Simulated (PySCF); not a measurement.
Screening by computed properties: pick the candidate that meets the target.

All species are isolated and taken at one optimised geometry, non-relativistic unless stated; the electronic structure was computed with PySCF and density fitting.

The conformers computed, where there is a choice (atom-mapped SMILES and torsion angles):
- `[CH3:1][O:2][SiH:3]1[CH2:4][CH:5][CH2:6]1`: C1–O2–Si3–C4 94°
- `[CH2:1][CH2:2][C:3](=[CH2:4])[O:5][SiH3:6]`: C1–C2–C3–C4 -125°, C2–C3–O5–Si6 -21°
- `[H]/[C:1]=[CH:2]\[Si@@H:3]([OH:4])[CH2:5][CH3:6]`: C1–C2–Si3–O4 -1°, C2–Si3–C5–C6 65°, H–O4–Si3–C2 -50°

**Question.** Wanted: isotropic g value below 2.0024 (unrestricted B3LYP/pcH-1, mean-field spin–orbit) and smallest rotational constant below 1.62 GHz (GFN2-xTB), at GFN2-xTB geometries. Which candidate meets both?
A. `CO[SiH]1C[CH]C1` [radical]
B. `[SiH2]c1ccc(Cl)cc1` [radical]
C. `C(C(=C)O[SiH3])[CH2]` [radical]
D. `[SiH2]c1cccc(Cl)c1` [radical]
E. `[H]/[C]=C\[Si@@H](O)CC` [radical]

**Answer.** E. Computed values:
```csv
species,isotropic g value,smallest rotational constant
[H]/[C]=C\[Si@@H](O)CC [radical],2.00219,1.477 GHz
CO[SiH]1C[CH]C1 [radical],2.00254,1.586 GHz
C(C(=C)O[SiH3])[CH2] [radical],2.00273,1.659 GHz
[SiH2]c1cccc(Cl)c1 [radical],2.00348,0.666 GHz
[SiH2]c1ccc(Cl)cc1 [radical],2.00399,0.607 GHz
```

Timing: 5 timed runs behind this (inputs of 14 to 15 atoms) needed 42 to 69 s of wall time each (median 63 s), on one thread of various AMD EPYC and Arm Neoverse processors. The hosts were shared with other jobs.
